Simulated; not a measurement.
Reactions of `BC([SiH3])[SiH2]Cl`.

Computed with an electronic-structure code on PBE0-D4/def2-TZVP structures; ΔE is electronic, products minus reactants. CCSD(T)/CBS is the MP2 limit (def2-TZVPP, def2-QZVPP) plus CCSD(T) − MP2 in def2-TZVPP, frozen cores. This one scheme is used for every species, atoms too. Functionals use def2-TZVPP. Open shells (•) are unrestricted, without spin–orbit coupling. Spin–orbit coupling would lower the free atoms: a little for B, C, Cl, Si. Bonds to Br, Ga, Ge, Se are less sure, by a few kJ/mol each and by 10 to 20 or more in all where they break to atoms, as the def2 sets lack core-valence functions. Scalar relativity is left out up to krypton. Each species was taken in one conformer, which may not be the lowest.

```csv
reaction,PBE0-D4 (kJ/mol),CCSD(T)/CBS(def2) (kJ/mol)
`BC([SiH3])[SiH2]Cl` + `[GeH3][SeH]` → `[SiH3][Se][GeH3]` + `BC[SiH2]Cl`,-50,-51
`BC([SiH3])[SiH2]Cl` + H₂ → `[SiH3]C[SiH2]Cl` + BH₃,22,17
`BC([SiH3])[SiH2]Cl` + `OB1CO1` → `BOB1CO1` + `[SiH3]C[SiH2]Cl`,-79,-87
`BC([SiH3])[SiH2]Cl` + `C[SiH2]N` → `BN[SiH2]C` + `[SiH3]C[SiH2]Cl`,-111,-112
`BC([SiH3])[SiH2]Cl` + `[OH][GaH][Br]` → `[SiH3][O][GaH][Br]` + `BC[SiH2]Cl`,-71,-81
`BC([SiH3])[SiH2]Cl` + `N=C[O][AlH2]` → `[AlH2][O]/C=N\[SiH3]` + `BC[SiH2]Cl`,-24,-26
`BC([SiH3])[SiH2]Cl` + H–F → `BC([SiH3])[SiH2]F` + HCl,-29,-35
`BC([SiH3])[SiH2]Cl` + `[SiH3][SiH2][SeH]` → `B[Se][SiH2][SiH3]` + `[SiH3]C[SiH2]Cl`,-58,-61
`BC([SiH3])[SiH2]Cl` → `BC[SiH2]Cl` + `[SiH2]`,265,254
`BC([SiH3])[SiH2]Cl` → B• + C• + Cl• + 8 H• + 2 Si•,4313,4323
```

Largest T1 diagnostic: 0.015, for `N=C[O][AlH2]`.

Wall-clock times of runs on species here (2 to 13 atoms): CCSD(T)/def2-QZVPP single point (6 runs), 0.15 to 17 s each on 2 threads, plus one NVIDIA H100 GPU for one of the runs; PBE0-D4/def2-TZVP vibrational analysis (19 runs), 0.15 s to 3.8 min each on 2 to 4 threads. They ran on various Arm Neoverse and Intel Xeon processors (where recorded). Some hosts and some GPUs were shared with other jobs. The program was a development build.
